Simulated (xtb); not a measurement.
xtb input (GFN1-xTB):

```bash
xtb mol.xyz --gfn 1 --opt tight --chrg -1 --uhf 0
```
mol.xyz:
```
5

F      0.09702274    -0.21372001    -0.65924507
F      1.90222738    -0.51284677     0.82747112
H      1.11828981    -0.37846213     0.19861246
F     -2.00182361     0.73223562    -0.15073984
H     -1.09512840     0.32744259    -0.35598838
```

End of the output:

```
         :::::::::::::::::::::::::::::::::::::::::::::::::::::
         ::                     SUMMARY                     ::
         :::::::::::::::::::::::::::::::::::::::::::::::::::::
         :: total energy             -16.771860760534 Eh    ::
         :: gradient norm              0.000710434215 Eh/a0 ::
         :: HOMO-LUMO gap              9.682548931525 eV    ::
         ::.................................................::
         :: SCC energy               -16.786504039343 Eh    ::
         :: -> electrostatic           0.242480007387 Eh    ::
         :: repulsion energy           0.015047645209 Eh    ::
         :: dispersion energy         -0.000404366401 Eh    ::
         :: halogen bond corr.         0.000000000000 Eh    ::
         :: add. restraining           0.000000000000 Eh    ::
         :: total charge              -1.000000000000 e     ::
         :::::::::::::::::::::::::::::::::::::::::::::::::::::

           -------------------------------------------------
          |                Property Printout                |
           -------------------------------------------------

    * Orbital Energies and Occupations

         #    Occupation            Energy/Eh            Energy/eV
      -------------------------------------------------------------
         1        2.0000           -0.5689381             -15.4816
         2        2.0000           -0.5574932             -15.1702
         3        2.0000           -0.5322954             -14.4845
         4        2.0000           -0.3445044              -9.3744
         5        2.0000           -0.3039511              -8.2709
         6        2.0000           -0.2724056              -7.4125
         7        2.0000           -0.2723794              -7.4118
         8        2.0000           -0.2710520              -7.3757
         9        2.0000           -0.2710511              -7.3757
        10        2.0000           -0.2617548              -7.1227
        11        2.0000           -0.2616598              -7.1201
        12        2.0000           -0.2427935              -6.6067 (HOMO)
        13                          0.1130336               3.0758 (LUMO)
        14                          0.1585495               4.3144
        15                          0.4634608              12.6114
        16                          0.6884468              18.7336
      -------------------------------------------------------------
                  HL-Gap            0.3558271 Eh            9.6825 eV
             Fermi-level           -0.0648800 Eh           -1.7655 eV

  Mulliken/CM5 charges         n(s)   n(p)   n(d)
     1F    -0.62012 -0.68124   1.891  5.729  0.000
     2F    -0.60012 -0.65278   1.880  5.720  0.000
     3H     0.41018  0.49340   0.590  0.000  0.000
     4F    -0.60012 -0.65278   1.880  5.720  0.000
     5H     0.41018  0.49340   0.590  0.000  0.000

Wiberg/Mayer (AO) data.
largest (>0.10) Wiberg bond orders for each atom

 ---------------------------------------------------------------------------
     #   Z sym  total        # sym  WBO       # sym  WBO       # sym  WBO
 ---------------------------------------------------------------------------
     1   9 F    0.675 --     3 H    0.270     5 H    0.270
     2   9 F    0.644 --     3 H    0.571
     3   1 H    0.845 --     2 F    0.571     1 F    0.270
     4   9 F    0.644 --     5 H    0.571
     5   1 H    0.845 --     4 F    0.571     1 F    0.270
 ---------------------------------------------------------------------------

Topologies differ in total number of bonds
Writing topology from bond orders to xtbtopo.mol

 dipole moment from electron density (au)
     X       Y       Z
  -0.0033   0.0072   0.0222  total (Debye):    0.060

           -------------------------------------------------
          |                Geometry Summary                 |
           -------------------------------------------------

      molecular mass/u    :       59.0110910
   center of mass at/Å    :        0.0035073      -0.0077258      -0.0238312
  moments of inertia/u·Å² :        0.1748094E+00   0.1989844E+03   0.1991592E+03
Note: The following floating-point exceptions are signalling: IEEE_DENORMAL
normal termination of xtb
rotational constants/cm⁻¹ :        0.9643437E+02   0.8471837E-01   0.8464401E-01

optimized geometry written to: xtbopt.xyz

           -------------------------------------------------
          | TOTAL ENERGY              -16.771860760534 Eh   |
          | GRADIENT NORM               0.000710434215 Eh/α |
          | HOMO-LUMO GAP               9.682548931525 eV   |
           -------------------------------------------------

------------------------------------------------------------------------
------------------------------------------------------------------------
 total:
 SCF:
 ANC optimizer:
```

It need not be the lowest isomer of its formula.
